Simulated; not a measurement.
The structure below was handed to an optimiser as a first guess. [Ti(O)2]+ (intended: bonds Ti1–O2, Ti1–O3), every atom displaced at random, sigma 0.10 A.

```xyz
3

Ti    -0.0337     0.1243    -0.1009
O      1.2178     0.1905    -0.9715
O     -1.1841    -0.3149     1.0724
```
Charge +1, spin multiplicity 2.

Method: PBE-D3(BJ)/def2-TZVP, unrestricted as run.

After 10 energy evaluations the energy has fallen by 43.0 kcal/mol and the intended bonds are there. The end point (C2v): minimum.

Final geometry:
```xyz
3

Ti    -0.3756     0.5686    -0.3190
O      1.1096    -0.1066    -0.6090
O     -0.7340    -0.4622     0.9280
```

At the end point <S²> = 0.77. The multiplicity was held at 2; other spin states were not compared, and one may lie lower. Bonds are judged by distance (1.2 times the sum of covalent radii, 1.32 for bridging hydrogen, 1.5 where pieces are held stiffly; atoms across a flat four-ring of two O, N, S or halogen bridges, and doubly bridged s-block atoms, are not joined).
